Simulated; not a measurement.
Zero-point energy: PBE against PBE0 for 7 period-3 main-group species (kcal/mol; each level at its own relaxed geometries; where no basis is named, def2-TZVPD; DFT functionals carry a dispersion term only where D3 is named).

```json
[
 {"species": "[F3OSi]−, singlet", "quantity": "harmonic zero-point energy", "PBE": "7.26", "PBE0": "7.68", "PBE − PBE0": "-0.42"},
 {"species": "[Al(OH)4]− (SMILES [OH][Al-]([OH])([OH])[OH]), singlet", "quantity": "harmonic zero-point energy", "PBE": "32.48", "PBE0": "33.78", "PBE − PBE0": "-1.30"},
 {"species": "[F3S]−, singlet", "quantity": "harmonic zero-point energy", "PBE": "3.45", "PBE0": "3.78", "PBE − PBE0": "-0.33"},
 {"species": "[C2H7OSi]− (dimethylsilanolate, (CH3)2SiH–O−), singlet", "quantity": "harmonic zero-point energy", "PBE": "50.59", "PBE0": "52.21", "PBE − PBE0": "-1.62"},
 {"species": "[H3O4Si]−, singlet", "quantity": "harmonic zero-point energy", "PBE": "27.57", "PBE0": "28.79", "PBE − PBE0": "-1.23"},
 {"species": "[H4NSi]− (silylamide, H3Si–NH−), singlet", "quantity": "harmonic zero-point energy", "PBE": "21.57", "PBE0": "22.38", "PBE − PBE0": "-0.81"},
 {"species": "[H6NSi2]− (disilylamide, (H3Si)2N−), singlet", "quantity": "harmonic zero-point energy", "PBE": "31.71", "PBE0": "32.84", "PBE − PBE0": "-1.13"}
]
```

Over these rows PBE lies above PBE0 in 0 and below it in 7. Mean signed difference -0.98 kcal/mol (median -1.13), mean absolute 0.98 kcal/mol. Range: -1.62 ([C2H7OSi]−, singlet) to -0.33 ([F3S]−, singlet); the mean absolute value is 3.8 % of the mean PBE0 value.

PBE0 is itself an approximate functional, so these are differences between two approximations. How the rows were picked: each rests on the lowest structure that PBE0 found for a species, here main-group singlets alone, and only if it has the bonds drawn (isomer and cluster sets apart). 7 such values of this class stand on points that pass the checks (modes over 15 cm⁻¹, clear bonding, no singlet with degenerate open orbitals and, where defined, T1 under 0.022 for singlets or 0.03 for open shells and <S²> within 0.1 of the pure value); species with a large T1 in CCSD(T) are not taken. For 7 of them PBE reaches like points (same bonds, angles within 12°, torsions within 30°, angle sums at three-coordinate atoms within 8°) that pass too. All of them are shown. Differences are taken before rounding.
